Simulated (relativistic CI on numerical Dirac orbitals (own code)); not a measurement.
**Radial parameters of Lr³⁹⁺**

Method of calculation: Dirac-Coulomb-Breit CI, separate exchange-only KLI orbitals for each configuration, a model potential for QED, unscaled Slater integrals (own radial code, finite nucleus).

Slater integrals F^k, G^k are unscaled and averaged over j, outside the closed core [Kr] 4d10; ζ comes from projecting the Hamiltonian with its Breit term on Σ l·s of the shell.

- 4f¹⁴5s²5p²: F^2(5p,5p) = 192540, ζ(5p) = 821390 cm⁻¹; <r>(5p) = 0.5391, <r^2>(5p) = 0.3259 (bohr units).
- 4f¹⁴5s5p³: F^2(5p,5p) = 192580, G^1(5s,5p) = 243680, ζ(5p) = 819130 cm⁻¹; <r>(5s) = 0.4966, <r^2>(5s) = 0.2753, <r>(5p) = 0.5389, <r^2>(5p) = 0.3257 (bohr units).
- 4f¹⁴5s²5p5d: ζ(5p) = 822610, F^2(5p,5d) = 183220, G^1(5p,5d) = 226790, G^3(5p,5d) = 145300, ζ(5d) = 87193 cm⁻¹; <r>(5p) = 0.5391, <r^2>(5p) = 0.3259, <r>(5d) = 0.5783, <r^2>(5d) = 0.3765 (bohr units).

Averages of the first 10 configurations, taken without configuration mixing, which lowers the lowest level and can move excited configurations by several eV; other configurations of the list can lie among them:

```
Configuration  Parity  States  Average energy above the lowest level (eV)
   4f¹⁴5s²5p²    even      15                                       203.1
    4f¹⁴5s5p³     odd      40                                       397.5
  4f¹⁴5s²5p5d     odd      60                                       414.5
      4f¹⁴5p⁴    even      15                                       600.6
   4f¹⁴5s²5d²    even      45                                       628.4
  4f¹⁴5s²5p5f    even      84                                       603.3
  4f¹⁴5s5p²5d    even     300                                       605.4
  4f¹⁴5s²5p5g     odd     108                                       770.1
  4f¹⁴5s5p²5f     odd     420                                       794.7
   4f¹⁴5s²5f²    even      91                                      1004.1
```

The run behind this needed 0.98 s on one thread (processor not recorded).
